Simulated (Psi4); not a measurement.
## The standard entropy of CH6FNSi (SMILES NC(F)[SiH3]) from a frequency calculation

A singlet with charge 0, relaxed at MP2/def2-SVP (density fitting, density fitting for correlation), 8 core orbitals frozen (Psi4 1.11):

```xyz
10

N    -0.7108    1.1310   -0.6540
C     0.4681    0.4798   -0.2204
F     1.2753    0.0178   -1.2920
Si    0.0575   -1.0394    0.8642
H    -1.2954    0.5130   -1.2128
H    -0.5056    1.9585   -1.2109
H     1.0872    1.2091    0.3272
H    -0.8893   -1.8872    0.1003
H    -0.5706   -0.6049    2.1328
H     1.2908   -1.8036    1.1543
```

Harmonic wavenumbers in cm⁻¹: 155, 226, 291, 431, 469, 601, 657, 765, 828, 955, 973, 988, 1004, 1122, 1248, 1355, 1423, 1674, 2311, 2323, 2330, 3131, 3572, 3673.

Masses in u: N 14.007, C 12.011, F 18.998, Si 28.085, H 1.008. Take T = 298.15 K, p = 1 bar, R = 8.3145 J/(mol K), kT/hc = 207.22 cm⁻¹, rigid rotor and harmonic oscillator.

**Question.** Compute the standard molar entropy.

**Answer.** 
1. Translation (Sackur–Tetrode): S = R[3/2 ln M + 5/2 ln T − 1.1517] with M = 79.149 gives 163.4 J/(mol K).
2. Rotation: principal moments 60.635, 119.228, 162.467 u Å² give A, B, C = 0.278, 0.1414, 0.1038 cm⁻¹; the symmetry number is σ = 1; q = (√π/σ)√((kT/hc)³/ABC) = 82771; S = R(ln q + 3/2) = 106.6.
3. Vibration: with u = ν̃/207.22, each mode gives R[u/(eᵘ − 1) − ln(1 − e⁻ᵘ)]; the sum is 39.2, most from 155 cm⁻¹ (10.9), 226 cm⁻¹ (8.0), 291 cm⁻¹ (6.1).
4. Spin and the two mirror images of this shape: R ln 2 = 5.8.
5. Sum: 163.4 + 106.6 + 39.2 + 5.8 = 315.0 J/(mol K).

No measured value is set beside it here. Where a soft mode is a torsion, a harmonic oscillator describes it poorly. One conformer is counted; others would raise S.

Timing: the Psi4 run behind this (10 atoms in its input) took 3.1 min of wall time on one thread of AMD EPYC 7R43 (Zen 3). Command: `psi4 -i input.inp -o input.out -n 1`. The host was shared, so the time is rough.
